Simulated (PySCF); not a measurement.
Dipole moment (D) of eight silicon and germanium compounds: PBE beside PBE0, computed with PySCF for isolated molecules in the bases named; differences from unrounded values. The eight are the first of their class met in an unordered collection, after screening for sound electronic states; none was chosen by its value, except that the dipole had to exceed 0.05 D. Each molecule has one DFT geometry for both levels.

| molecule | basis | PBE0 | PBE | difference |
|---|---|---|---|---|
| 1-fluorosilolane (C4H9FSi), SMILES F[SiH]1CCCC1 | def2-TZVP | 1.96 | 1.90 | -0.07 |
| CH6FNOSi, SMILES CO[SiH](N)F | def2-TZVP | 0.98 | 1.00 | 0.03 |
| C4H7FSi, SMILES C(=C[Si@H](C)F)=C | def2-TZVP | 2.06 | 1.95 | -0.11 |
| CH7FO2Si2, SMILES O[Si](O)(F)C[SiH3] | def2-TZVP | 1.73 | 1.71 | -0.02 |
| CH10FNSi3, SMILES C[Si@H](N[SiH3])[SiH2]F | def2-TZVP | 2.30 | … | … |
| C3H7ClOSi, SMILES O=CCC[SiH2]Cl | def2-TZVP | 4.50 | 4.35 | -0.15 |
| C₃H₅FSi, SMILES FC=C=C[SiH3] | def2-TZVP | 1.55 | … | … |
| CH₇F₂NSi₂, SMILES [SiH2](C[Si@H](N)F)F | def2-TZVP | 1.29 | … | … |

Q: Complete the blanks. (An estimate is asked for; the answer gives what the named calculation found.)

A: 
- C₃H₅FSi, SMILES FC=C=C[SiH3], PBE: 1.42
- C₃H₅FSi, SMILES FC=C=C[SiH3], difference: -0.13
- CH₇F₂NSi₂, SMILES [SiH2](C[Si@H](N)F)F, PBE: 1.14
- CH₇F₂NSi₂, SMILES [SiH2](C[Si@H](N)F)F, difference: -0.15
- CH10FNSi3, SMILES C[Si@H](N[SiH3])[SiH2]F, PBE: 2.23
- CH10FNSi3, SMILES C[Si@H](N[SiH3])[SiH2]F, difference: -0.07

PBE lies below PBE0 in 7 and above it in 1 of the eight; the mean signed difference is -0.08 and the largest -0.15 D.
